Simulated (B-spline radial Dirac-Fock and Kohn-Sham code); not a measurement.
How the binding energies of Pa⁸¹⁺ add up

System: the Pa⁸¹⁺ ion, configuration 1s2 2s2 2p6; nuclear rms radius 5.6995 fm (A = 231).

Calculated with a radial B-spline solver, using relaxed Dirac-Fock hole states (ΔSCF) with Breit and QED corrections and a finite nucleus. Correlation energy is missing from these numbers. Energies are counted from the vacuum level.

All terms are in eV, carry their sign (relaxation lowers the binding energy) and add up to the binding energy; ⟨r⟩ is the mean radius of the orbital in the initial state.

```
subshell  −ε (Koopmans)  relaxation    Gaunt  retardation      QED  binding energy  ⟨r⟩ (bohr)
       K       121815.3      -27.79  -479.61        40.95  -247.95        121100.9       0.014
      L1        29134.9       -3.15   -55.88         3.47   -42.51         29036.9       0.057
      L2        28463.3       -5.40   -97.48         8.05    -4.05         28364.4       0.046
      L3        24711.6       -3.13   -59.05        14.22    -6.36         24657.2       0.056
```

For the deepest level, K (1s), the Breit terms make up -0.362 % of the binding energy, QED -0.205 % and orbital relaxation -0.023 %.

Spin-orbit splittings: 2p 3707.1 eV.

Going to the tabulated ground configuration of the next ion removes an electron from L3 (2p3/2), computed at 24657.2 eV. NIST lists 24660 ± 160 eV as the ionisation energy of this species (theoretical), +2.75 eV from the computed value, within the stated uncertainty.
